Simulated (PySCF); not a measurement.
Method: PBE-D3(BJ)/def2-TZVP // r2SCAN-D4/def2-SVP (PySCF). Isolated molecules, 0 K electronic values unless said otherwise. 

Reference species: [Ag(CO)(H)] (neutral, multiplicity 1).

```yaml
dipole_moment: 3.40 D
HOMO: -5.89 eV
coordination_number: 2
LUMO: -3.37 eV
```

Changed species: [Ag(C2H4)(CH3)] (L = C2H4, X = CH3; the reference has L = CO, X = H).

Question: Give the shifts of the dipole moment, HOMO, coordination number and LUMO.

Answer: the dipole moment increases by 0.40 D, to 3.80 D; the HOMO rises by 0.91 eV, to -4.98 eV; the coordination number increases by 1, to 3; the LUMO increases by 1.00 eV, to -2.37 eV.
